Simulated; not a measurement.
Be, 4 electrons, occupied as 1s1.5 2s2 2p0.5 (fractional occupations, a model configuration). Method: non-relativistic Kohn-Sham, PW91, spin-unpolarised, spherical densities, point nucleus; computed with a radial shooting solver on a logarithmic mesh with Libxc functionals.

Local quantities along the radius. ELF = 1/(1 + alpha^2) is the electron localisation function; alpha = (tau - tau_W)/tau_unif compares the Pauli kinetic energy density with that of the uniform gas.

```
   r/bohr * ELF (the largest magnitude, 1, reaches the edge; | marks zero)
  0.01728 |                                                      *
  0.02128 |                                                      *
  0.02641 |                                                      *
  0.03252 |                                                      *
  0.04036 |                                                      *
  0.04969 |                                                      *
  0.06166 |                                                      *
  0.07592 |                                                      *
  0.09423 |                                                      *
    0.116 |                                                      *
   0.1428 |                                                      *
   0.1773 |                                                      *
   0.2183 |                                                      *
   0.2709 |                                                      *
   0.3335 |                                                      *
   0.4139 |                                                     *
   0.5096 |                                               *
   0.6325 |               *
   0.7788 | *
   0.9665 | *
     1.19 |           *
    1.477 |                                            *
    1.818 |                                                   *
    2.257 |                                                    *
    2.779 |                                                   *
    3.449 |                                               *
    4.246 |                                *
     5.27 |        *
    6.488 |*
    8.052 *
    9.914 *
```

On this mesh the ELF has minima near r = 0.87 bohr, which separate the shells, and maxima near 2.3 (0.96).

Run time: the calculation behind this took 0.07 s of wall time on one thread (processor not recorded).
